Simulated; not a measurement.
Computed with an electronic-structure code on PBE0-D4/def2-TZVP structures; ΔE is electronic, products minus reactants. CCSD(T)/CBS is the MP2 limit (def2-TZVPP, def2-QZVPP) plus CCSD(T) − MP2 in def2-TZVPP, frozen cores. Functionals use def2-TZVPP. B3LYP here is the variant with VWN-RPA as its local correlation; programs differ in this. One conformer a species, not always the lowest.

Consider the isomerisation: `CNB[SiH2]C` → `CBNC[SiH3]`.

`CNB[SiH2]C`:

```xyz
15

C    -0.139   -2.630    0.310
N    -0.110   -1.197    0.120
B     0.913   -0.329    0.465
Si    0.738    1.645    0.101
C    -0.904    2.092   -0.709
H     0.790   -2.943    0.785
H    -0.974   -2.931    0.950
H    -0.236   -3.158   -0.644
H    -0.945   -0.834   -0.316
H     1.886   -0.809    0.982
H     0.872    2.422    1.371
H     1.850    2.110   -0.783
H    -1.746    1.812   -0.070
H    -0.974    3.166   -0.896
H    -1.021    1.582   -1.669
```

`CBNC[SiH3]`:

Cartesian coordinates in Å:
```
C -0.404 2.508 0.816
B -0.790 1.138 0.156
N -0.147 -0.047 0.501
C -0.385 -1.364 -0.057
Si 1.108 -2.005 -1.021
H -0.094 3.227 0.050
H 0.398 2.440 1.556
H -1.276 2.958 1.304
H -1.658 1.063 -0.673
H 0.595 -0.019 1.185
H -0.658 -2.082 0.727
H -1.242 -1.301 -0.731
H 1.366 -1.134 -2.197
H 2.307 -1.979 -0.137
H 0.880 -3.403 -1.478
```

```csv
level,ΔE (kJ/mol),difference from CCSD(T)/CBS
PBE-D4,-0.2,4.7
ωB97X-V,-5.6,-0.7
PBE,-0.1,4.8
r2SCAN,-4.0,0.9
PBE0,-2.1,2.8
B3LYP,-6.7,-1.8
HF/def2-TZVPP,-12.8,-7.9
SCS-MP2/def2-TZVPP,-8.7,-3.8
HF/def2-QZVPP,-13.1,-8.2
MP2/CBS(def2),-8.6,-3.7
CCSD(T)/CBS,-4.9,0
```

Largest T1 diagnostic among the species: 0.013.

In def2-TZVPP, CCSD(T) changes the Hartree–Fock value by +7.7 kJ/mol (the triples alone add +1.2 kJ/mol) and MP2 changes it by +4.1 kJ/mol.

CCSD(T)/CBS has its own doubt, a few kJ/mol and more with outer-core shells, so smaller differences from it don't rank the levels.

Wall times of runs on species here (15 atoms): PBE-D4/def2-TZVPP single point (2 runs), 2.1 to 2.5 s each; PBE0-D4/def2-TZVPP single point (2 runs), 2.3 to 2.7 s each; wB97X-V/def2-TZVPP single point (2 runs), 6 to 6.5 s each; MP2/def2-QZVPP single point (2 runs), 23 to 25 s each; PBE0-D4/def2-TZVP vibrational analysis, 2.9 min; CCSD(T)/def2-TZVPP single point (2 runs), 3.5 to 6.9 min each. They ran on 4 threads of Intel Xeon 6975P-C or Intel Xeon Platinum 8581C. The hosts were shared with other jobs. The program was a development build.
